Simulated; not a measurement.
Reactions of CH5ClGeSe (`[CH3][GeH]([Cl])[SeH]`).

Calculated with an electronic-structure code (gas phase, PBE0-D4/def2-TZVP geometries, no zero-point term in ΔE). CCSD(T)/CBS adds triple-zeta CCSD(T) − MP2 to the extrapolated MP2 energy (def2 sets, frozen cores). This one scheme is used for every species, atoms too. Functionals use def2-TZVPP. Open shells (•) are unrestricted, without spin–orbit coupling. Spin–orbit coupling would lower the free atoms: a little for C, Cl; clearly for Ge, Se. def2 core potentials past Kr. Bonds to Ge, Se, Te are less sure, by a few kJ/mol each and by 10 to 20 or more in all where they break to atoms, as the def2 sets lack core-valence functions. Scalar relativity is left out up to krypton. Each species was taken in one conformer, which may not be the lowest.

| reaction | CCSD(T)/CBS(def2) (kcal/mol) |
| --- | --- |
| `[CH3][GeH]([Cl])[SeH]` + `B1N[SiH2]1` → `CN1B[SiH2]1` + `[Cl][GeH2][SeH]` | 17.1 |
| `[CH3][GeH]([Cl])[SeH]` + H₂O → `[CH3][GeH]([OH])[SeH]` + HCl | ? |
| `[CH3][GeH]([Cl])[SeH]` + HCl → `[Cl][GeH]([Cl])[SeH]` + CH₄ | -17.4 |
| `[CH3][GeH]([Cl])[SeH]` → C• + Cl• + Ge• + 5 H• + Se• | ? |
| `[CH3][GeH]([Cl])[SeH]` + CH₃OH → `C[O][GeH]([CH3])[SeH]` + HCl | 10.1 |
| `[CH3][GeH]([Cl])[SeH]` + `CC[TeH]` → `CC([SeH])[TeH]` + `[CH3][GeH2][Cl]` | 25.3 |
| `[CH3][GeH]([Cl])[SeH]` + CH₃OH → `C[O][GeH]([Cl])[SeH]` + CH₄ | -11.0 |
| `[CH3][GeH]([Cl])[SeH]` + `CO[SiH](N)O` → `C[O][GeH]([Cl])[SeH]` + `C[SiH](N)O` | ? |
| `[CH3][GeH]([Cl])[SeH]` + `F[SiH](F)F` → `F[Si](F)(F)[SeH]` + `[CH3][GeH2][Cl]` | 3.3 |
| `[CH3][GeH]([Cl])[SeH]` + `OPO` → `OP(O)[SeH]` + `[CH3][GeH2][Cl]` | 9.1 |

Fill in the missing values. (Estimate.)

Computed: `[CH3][GeH]([Cl])[SeH]` + H₂O → `[CH3][GeH]([OH])[SeH]` + HCl: +10.7 kcal/mol; `[CH3][GeH]([Cl])[SeH]` → C• + Cl• + Ge• + 5 H• + Se•: +679.8 kcal/mol; `[CH3][GeH]([Cl])[SeH]` + `CO[SiH](N)O` → `C[O][GeH]([Cl])[SeH]` + `C[SiH](N)O`: +17.5 kcal/mol.

Largest T1 diagnostic: 0.014, for `B1N[SiH2]1`.

Wall times of runs on species here (2 to 13 atoms): PBE0-D4/def2-TZVPP single point (21 runs), 0.2 to 15 s each on 2 to 4 threads, plus one NVIDIA H100 GPU for one of the runs; PBE0-D4/def2-TZVP vibrational analysis (18 runs), 0.8 s to 4.3 min each on 2 to 4 threads. They ran on various AMD EPYC, Arm Neoverse and Intel Xeon processors (where recorded). Some hosts and some GPUs were shared with other jobs. The program was a development build.
